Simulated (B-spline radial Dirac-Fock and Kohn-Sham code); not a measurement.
# Photoemission from Fm³⁺ at 11400 eV, detector at θ = 90°, φ = 0°

System: fermium as Fm³⁺ in the configuration [Rn] 5f11. Calculated with a B-spline atomic structure program, using Dirac-Hartree-Slater photoionisation with a Latter tail; cross sections with all multipoles, angular parameters from the dipole term and its interference with E2. Thresholds are orbital energies of the model. For linearly polarised light dσ/dΩ = σ/(4π) [1 + β P₂(cos θ) + (δ + γ cos²θ) sin θ cos φ], with θ from the polarisation vector and φ the angle between the beam and the projection of the electron momentum on the plane normal to the polarisation. The dipole factor is 1 + βP₂ and the non-dipole term is the rest of the bracket. Open shells are filled statistically over j.

```
subshell  threshold (eV)  σ (kb)     β      γ       δ  dipole factor  non-dipole term  dσ/dΩ (kb/sr)
      3s          7213.6    4.47  1.68   0.77  -0.009          0.159           -0.009         0.0535
   3p1/2          6818.8    6.86  1.53   0.06  -0.006          0.233           -0.006          0.124
   3p3/2          5426.0    13.7  1.62  -0.05   0.033          0.189           +0.033          0.242
   3d3/2          4794.2    11.2  1.33   0.73   0.155          0.336           +0.155          0.438
   3d5/2          4525.4    13.9  1.25   0.93   0.149          0.376           +0.149          0.581
      4s          1959.7    1.47  1.73   0.08  -0.012          0.135           -0.012         0.0144
   4p1/2          1773.2    1.98  1.67   0.10  -0.013          0.165           -0.013         0.0239
   4p3/2          1393.0    3.63  1.75   0.19   0.033          0.124           +0.033         0.0455
   4d3/2          1095.2    2.52  1.42   1.10   0.126          0.288           +0.126         0.0828
   4d5/2          1027.2    3.12  1.25   1.20   0.136          0.374           +0.136          0.127
   4f5/2           633.4   0.522  0.87   1.69   0.380          0.565           +0.380         0.0393
   4f7/2           614.4   0.617  0.82   1.70   0.396          0.590           +0.396         0.0484
      5s           479.5   0.427  1.74  -0.01  -0.012          0.130           -0.012        0.00401
   5p1/2           401.5   0.534  1.69   0.16  -0.014          0.155           -0.014        0.00601
   5p3/2           302.1   0.935  1.77   0.26   0.033          0.113           +0.033         0.0108
   5d3/2           186.7   0.545  1.44   1.17   0.119          0.281           +0.119         0.0174
   5d5/2           171.8   0.667  1.25   1.25   0.132          0.377           +0.132         0.0270
   5f5/2           43.79  0.0564  0.86   1.69   0.373          0.571           +0.373        0.00424
   5f7/2           41.49  0.0650  0.81   1.70   0.390          0.596           +0.390        0.00510
      6s           95.73  0.0898  1.74  -0.03  -0.012          0.129           -0.012       0.000833
   6p1/2           71.54  0.0957  1.69   0.17  -0.014          0.153           -0.014        0.00106
   6p3/2           54.79   0.148  1.78   0.27   0.032          0.110           +0.032        0.00168
```
